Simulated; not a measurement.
Polarisabilities and homonuclear dispersion coefficients (atomic units). Method: scalar-relativistic Kohn-Sham, exchange-only LDA, spin-polarised, spherical densities, finite nucleus; open shells are filled with parallel spins first (spin-orbit coupling, left out, can overturn this in heavy ions); Fermi nuclear charge, rms radius of each element as measured or else 0.836 A^(1/3) + 0.57 fm; computed with a radial shooting solver on a logarithmic mesh with Libxc functionals. Response by self-consistent Sternheimer equations with the Hartree and adiabatic exchange-only LDA kernel, the relativistic mass of each level held fixed and spin-orbit coupling left out. For heavy and open-shell atoms this level of theory can miss by tens of per cent. "Uncoupled" leaves out the induced potential. Quadrupole and octupole values are given only where no p, d or f shell is open.

| species | configuration | alpha1 (bohr^3) | alpha1, uncoupled | alpha2 (bohr^5) | alpha3 (bohr^7) | C6 | C8 | recommended alpha1 |
|---|---|---|---|---|---|---|---|---|
| Nd3+ | [Xe] 4f3 | 7.140 | 13.13 | - | - | 42.45 | - | - |
| Fm3+ | [Rn] 5f11 | 7.039 | 15.65 | - | - | 49.54 | - | - |
| Rf+ | [Rn] 5f14 6d1 7s2 | 46.49 | 86.09 | - | - | 489.0 | - | - |
| Er2+ | [Xe] 4f12 | 8.935 | 23.27 | - | - | 42.86 | - | - |
| Nb | [Kr] 4d4 5s1 | 95.96 | 178.0 | - | - | 1088 | - | 98 +/- 8 |
| Al2+ | [Ne] 3s1 | 12.80 | 15.27 | 39.22 | 233.2 | 33.45 | 676.4 | - |

Recommended values: Schwerdtfeger and Nagle, table of static dipole polarisabilities (2023 update), measured or computed.

Timing: 6 timed runs behind this needed 0.38 to 2.8 s of wall time each (median 1.7 s), on one thread (processor not recorded).
